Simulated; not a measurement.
The francium ion Fr+, 86 electrons, occupied as [Rn]. All-electron calculation, scalar-relativistic Kohn-Sham, Slater X-alpha with alpha = 0.568, spin-unpolarised, spherical densities, finite nucleus; Fermi nuclear charge, rms radius 5.6951 fm. Program: a radial shooting solver on a logarithmic mesh with Libxc functionals.

Unscreened Slater integrals over Kohn-Sham orbitals (cm^-1).

| integral | value |
|---|---|
| F0(6p,6p) | 86357 |
| F2(6p,6p) | 46587 |
| F0(6p,6s) | 95994 |
| G1(6p,6s) | 58489 |
| F0(6p,5d) | 106880 |
| F2(6p,5d) | 33622 |
| G1(6p,5d) | 11002 |
| G3(6p,5d) | 9941.8 |
| F0(6p,5p) | 109320 |
| F2(6p,5p) | 27274 |
| G0(6p,5p) | 4558.8 |
| G2(6p,5p) | 6213.8 |
| F0(6s,6s) | 111170 |
| F0(6s,5d) | 131620 |
| G2(6s,5d) | 24630 |
| F0(6s,5p) | 136090 |
| G1(6s,5p) | 11170 |
| F0(5d,5d) | 189260 |
| F2(5d,5d) | 99899 |
| F4(5d,5d) | 67484 |
| F0(5d,5p) | 206780 |
| F2(5d,5p) | 106700 |
| G1(5d,5p) | 131880 |
| G3(5d,5p) | 82696 |
| F0(5p,5p) | 231460 |
| F2(5p,5p) | 124860 |

Run time: the calculation behind this needed 0.19 s (wall time) on one thread (processor not recorded).
